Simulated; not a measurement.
Molecule: trifluoro(methyl)silane, CH3F3Si, net charge 0, singlet state. SMILES: C[Si](F)(F)F
Geometry from a B3LYP-D3(BJ)/def2-TZVP optimisation:
```xyz
8

Si     0.0359     0.0000    -0.0011
F      0.6098     1.3926    -0.4934
F      0.5927    -1.1086    -0.9871
F      0.6652    -0.2858     1.4249
C     -1.7960     0.0018     0.0534
H     -2.2085     0.2000    -0.9369
H     -2.1581     0.7710     0.7369
H     -2.1700    -0.9647     0.3943
```
Charge 0, spin multiplicity 1.

Property: vertical triplet-singlet gap (E(triplet) - E(singlet); each state is the SCF solution reached for its spin; the molecule has degenerate orbitals, so one determinant may break the symmetry), in kcal/mol. Valence correlation only, unless marked. Open shells are spin-unrestricted. Spin-orbit coupling is left out. No relativistic terms. Basis-set limits of correlation are two-point, X^-3; Hartree-Fock from the larger set.

```tsv
level	program	vertical triplet-singlet gap (kcal/mol)
PBE/def2-TZVPD	unnamed code	(withheld)
r2SCAN/def2-TZVPD	unnamed code	(withheld)
B3LYP/def2-TZVPD	unnamed code	205.1
CAM-B3LYP/def2-TZVPD	unnamed code	212.6
wB97X-V/def2-TZVPD	unnamed code	218.7
B2PLYP/def2-TZVPD	unnamed code	211.5
SCS-MP2/aug-cc-pV(Q+d)Z	unnamed code	222.1
CCSD/aug-cc-pV(D+d)Z	unnamed code	(withheld)
CCSD(T)/CBS(aug-cc-pV(T+d)Z,aug-cc-pV(Q+d)Z)	unnamed code	216.0
```

Q: What belongs in the gaps?

A: 
- PBE/def2-TZVPD, vertical triplet-singlet gap (kcal/mol): 194.4
- r2SCAN/def2-TZVPD, vertical triplet-singlet gap (kcal/mol): 203.6
- CCSD/aug-cc-pV(D+d)Z, vertical triplet-singlet gap (kcal/mol): 215.6
